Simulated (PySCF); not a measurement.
HF2 (SMILES F.[F-]), charge -1, singlet, geometry from GFN2-xTB; WB97X/def2-SVP (PySCF).

Here is a job for PySCF.
```python
from pyscf import gto, scf, dft

mol = gto.M(
    atom='''
F    -0.000000   -0.000000   -1.140698
H     0.000000    0.000000    0.000000
F     0.000000    0.000000    1.140698
''',
    basis='def2-svp',
    charge=-1,
    spin=0,
    verbose=4,
)

mf = dft.RKS(mol)
mf.xc = 'wb97x'
mf.kernel()
```

It wrote (shortened):

```
PySCF version 2.14.0

[INPUT] verbose = 4
[INPUT] num. atoms = 3
[INPUT] num. electrons = 20
[INPUT] charge = -1
[INPUT] spin (= nelec alpha-beta = 2S) = 0
[INPUT] symmetry False subgroup None
[INPUT] Mole.unit = angstrom
[INPUT] Symbol           X                Y                Z      unit          X                Y                Z       unit  Magmom
[INPUT]  1 F      0.000000000000   0.000000000000  -1.140698000000 AA    0.000000000000   0.000000000000  -2.155606810839 Bohr   0.0
[INPUT]  2 H      0.000000000000   0.000000000000   0.000000000000 AA    0.000000000000   0.000000000000   0.000000000000 Bohr   0.0
[INPUT]  3 F      0.000000000000   0.000000000000   1.140698000000 AA    0.000000000000   0.000000000000   2.155606810839 Bohr   0.0

nuclear repulsion = 27.1385299516787
number of shells = 15
number of NR pGTOs = 55
number of NR cGTOs = 33
basis = def2-svp
ecp = {}

******** <class 'pyscf.dft.rks.RKS'> ********
method = RKS
initial guess = minao
damping factor = 0
level_shift factor = 0
DIIS = <class 'pyscf.scf.diis.CDIIS'>
diis_start_cycle = 1
diis_space = 8
diis_damp = 0
SCF conv_tol = 1e-09
SCF conv_tol_grad = None
SCF max_cycles = 50
direct_scf = True
direct_scf_tol = 1e-13
XC library pyscf.dft.libxc version 7.1.2
    S. Lehtola, C. Steigemann, M. J. T. Oliveira, and M. A. L. Marques,  SoftwareX 7, 1–5 (2018)
XC functionals = wb97x
    J.-D. Chai and M. Head-Gordon,  J. Chem. Phys. 128, 084106 (2008)
radial grids:
    Treutler-Ahlrichs [JCP 102, 346 (1995); DOI:10.1063/1.469408] (M4) radial grids

becke partition: Becke, JCP 88, 2547 (1988); DOI:10.1063/1.454033
pruning grids: <function nwchem_prune>
grids dens level: 3
symmetrized grids: False
atomic radii adjust function: <function treutler_atomic_radii_adjust>
small_rho_cutoff = 0
Set gradient conv threshold to 3.16228e-05
Initial guess from minao.
tot grids = 38336
init E= -199.696867068718
  HOMO = -0.541099850184857  LUMO = 0.182822015383372  gap/eV = 19.69892
cycle= 1 E= -199.983941744444  delta_E= -0.287  |g|= 0.896  |ddm|= 1.07
  HOMO = 0.0208317706641319  LUMO = 0.586077707079697  gap/eV = 15.38113
cycle= 2 E= -200.013563497088  delta_E= -0.0296  |g|= 0.794  |ddm|= 0.877
  HOMO = -0.123042357477972  LUMO = 0.557680180406017  gap/eV = 18.52340
cycle= 3 E= -200.10442275298  delta_E= -0.0909  |g|= 0.0106  |ddm|= 0.406
  HOMO = -0.122477022517998  LUMO = 0.559358562564484  gap/eV = 18.55369
cycle= 4 E= -200.104442764789  delta_E= -2e-05  |g|= 0.00177  |ddm|= 0.00854
  HOMO = -0.122796486618295  LUMO = 0.559163402424894  gap/eV = 18.55707
cycle= 5 E= -200.104444274112  delta_E= -1.51e-06  |g|= 0.000342  |ddm|= 0.00354
  HOMO = -0.122729267131837  LUMO = 0.559209464334308  gap/eV = 18.55650
cycle= 6 E= -200.104444331991  delta_E= -5.79e-08  |g|= 3.63e-05  |ddm|= 0.000802
  HOMO = -0.122732088195805  LUMO = 0.55921140074865  gap/eV = 18.55663
cycle= 7 E= -200.104444332782  delta_E= -7.91e-10  |g|= 2.76e-06  |ddm|= 9.97e-05
  HOMO = -0.122732102719328  LUMO = 0.559211195542219  gap/eV = 18.55662
Extra cycle  E= -200.104444332785  delta_E= -2.81e-12  |g|= 7.85e-07  |ddm|= 3.28e-06
converged SCF energy = -200.104444332785
```
